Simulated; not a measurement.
Hs, 108 electrons, occupied as [Rn] 5f14 6d6.5 7s1.5 (fractional occupations, a model configuration).

Method: scalar-relativistic Kohn-Sham, PBE, spin-unpolarised, spherical densities, finite nucleus; Fermi nuclear charge, rms radius 5.97 fm (estimated from 0.836 A^(1/3) + 0.57 fm); computed with a radial shooting solver on a logarithmic mesh with Libxc functionals.

Energy parts (hartree):
part                        energy
total                  -42525.0984
kinetic                 54614.8735
electron-nucleus      -111842.5896
Hartree                 15338.9979
exchange-correlation     -636.3803

Orbitals (lengths in bohr, moments of r in powers of bohr; <r^-3> diverges for s and p1/2; r(max) is where P^2 peaks):
| orbital | occ. | eigenvalue (hartree) | r(max) | <r^-3> | <r^4> |
|---|---|---|---|---|---|
| 1s | 2 | -6398.945 | 0.005804 | - | 7.843e-08 |
| 2s | 2 | -1279.474 | 0.03683 | - | 9.793e-06 |
| 2p | 6 | -985.8864 | 0.03347 | 97440 | 0.00001107 |
| 3s | 2 | -339.1626 | 0.1060 | - | 0.0003466 |
| 3p | 6 | -260.3682 | 0.1133 | 25240 | 0.0004873 |
| 3d | 10 | -208.6790 | 0.09360 | 2337 | 0.0003890 |
| 4s | 2 | -94.61892 | 0.2348 | - | 0.006529 |
| 4p | 6 | -69.07755 | 0.2598 | 7201 | 0.01018 |
| 4d | 10 | -49.38648 | 0.2623 | 625.6 | 0.01240 |
| 4f | 14 | -30.54423 | 0.2220 | 146.4 | 0.01162 |
| 5s | 2 | -23.41749 | 0.4707 | - | 0.09797 |
| 5p | 6 | -15.02309 | 0.5347 | 1989 | 0.1747 |
| 5d | 10 | -7.99640 | 0.5903 | 149.9 | 0.3117 |
| 5f | 14 | -1.55414 | 0.6695 | 23.37 | 1.018 |
| 6s | 2 | -3.81965 | 0.9528 | - | 1.948 |
| 6p | 6 | -1.71043 | 1.161 | 351.7 | 5.281 |
| 6d | 6.5 | -0.17536 | 1.601 | 11.78 | 58.28 |
| 7s | 1.5 | -0.27443 | 2.363 | - | 128.9 |

The highest occupied level is 6d at -4.772 eV. The density falls to 0.001 e/bohr^3 at r = 4.62 bohr. Summed over all electrons, <r^2> = 82.87 bohr^2, which gives a Langevin (diamagnetic) susceptibility term of -65.6 x 10^-6 cm^3/mol.

Run time: the run behind this took 0.25 s of wall time on one thread (processor not recorded).
